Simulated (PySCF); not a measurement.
**Inner-shell spinors of the heavy atoms in `[CH3][SnH2][B](F)F`, CH$_{5}$BF$_{2}$Sn**

Geometry:
```json
{"atom": "C1", "x (Å)": "-1.576", "y (Å)": "-0.544", "z (Å)": "0.079"}
{"atom": "Sn2", "x (Å)": "0.063", "y (Å)": "0.825", "z (Å)": "-0.215"}
{"atom": "B3", "x (Å)": "2.009", "y (Å)": "-0.266", "z (Å)": "0.162"}
{"atom": "F4", "x (Å)": "2.465", "y (Å)": "-1.157", "z (Å)": "-0.698"}
{"atom": "F5", "x (Å)": "2.731", "y (Å)": "-0.083", "z (Å)": "1.249"}
{"atom": "H6", "x (Å)": "-2.528", "y (Å)": "-0.044", "z (Å)": "-0.141"}
{"atom": "H7", "x (Å)": "-1.588", "y (Å)": "-0.899", "z (Å)": "1.119"}
{"atom": "H8", "x (Å)": "-1.460", "y (Å)": "-1.407", "z (Å)": "-0.592"}
{"atom": "H9", "x (Å)": "-0.095", "y (Å)": "2.161", "z (Å)": "0.849"}
{"atom": "H10", "x (Å)": "0.032", "y (Å)": "1.394", "z (Å)": "-1.834"}
```

Level of theory for the core levels: PBE0/pcJ-1 (dyall-v2z on Sn), gas phase, Gaussian nuclear model, structure from PBE0-D3(BJ)/def2-SVP (PySCF 2.14 with density-fitted X2C routines).

Spinor energies are not binding energies: they lack relaxation and carry the functional's self-interaction error, while the splittings of deep shells compare well with spectra.

(1) List the spinor energies −ε of Sn2 between 25 eV and 9 keV with their spin–orbit splittings (spin–orbit X2C-1e with SNSO screening).

(2) What binding energies does ΔSCF with one localised hole give?

Results:

(1) 
```json
{"shell": "2s", "−ε (eV)": "4409.4", "splitting (eV)": ""}
{"shell": "2p1/2", "−ε (eV)": "4115.5", "splitting (eV)": "230.21"}
{"shell": "2p3/2", "−ε (eV)": "3885.3", "splitting (eV)": ""}
{"shell": "3s", "−ε (eV)": "861.0", "splitting (eV)": ""}
{"shell": "3p1/2", "−ε (eV)": "741.4", "splitting (eV)": "42.51"}
{"shell": "3p3/2", "−ε (eV)": "698.9", "splitting (eV)": ""}
{"shell": "3d3/2", "−ε (eV)": "488.1", "splitting (eV)": "8.64"}
{"shell": "3d5/2", "−ε (eV)": "479.5", "splitting (eV)": ""}
{"shell": "4s", "−ε (eV)": "140.29", "splitting (eV)": ""}
{"shell": "4p1/2", "−ε (eV)": "100.00", "splitting (eV)": "7.67"}
{"shell": "4p3/2", "−ε (eV)": "92.33", "splitting (eV)": ""}
{"shell": "4d3/2", "−ε (eV)": "28.98", "splitting (eV)": "1.07"}
{"shell": "4d5/2", "−ε (eV)": "27.91", "splitting (eV)": ""}
```

(2) 
```tsv
atom	line	binding energy (eV)	−ε less binding energy (eV)	partner line (eV)
Sn2	3d5/2	490.15	-10.64	3d3/2 498.79
```

−ε falls short of the binding energy where the functional's self-interaction lifts the orbital by more than relaxation lowers the ion. The partner line adds the orbital splitting. Absolute values are off by a few eV, shifts between compounds are better.

The PySCF run behind this (10 atoms in its input) took 49 s of wall time on one thread of AMD EPYC 9B45, with a peak memory of 1.3 GiB. The host was shared, so the time is rough.
